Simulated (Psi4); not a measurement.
The Psi4 input:
```
memory 2 GB

molecule mol {
0 1
C    -0.001444    0.730008   -0.359953
O    -0.007483    0.001892    0.829653
C     0.007907   -0.731642   -0.356536
H     0.913599    1.268506   -0.579276
H    -0.919226    1.256743   -0.595780
H    -0.903054   -1.271172   -0.589870
H     0.929771   -1.259409   -0.573365
}

set {
  basis 6-31g
  reference rhf
}

energy('mp4')
print_variables()
```

Problem. Estimate the MP2 correlation energy that MP4/6-31G (Psi4) returns for this input.

Solution. -0.3036 Eh

Problem. Predict the nuclear repulsion energy from MP4/6-31G.

Solution. 76.2985 Eh
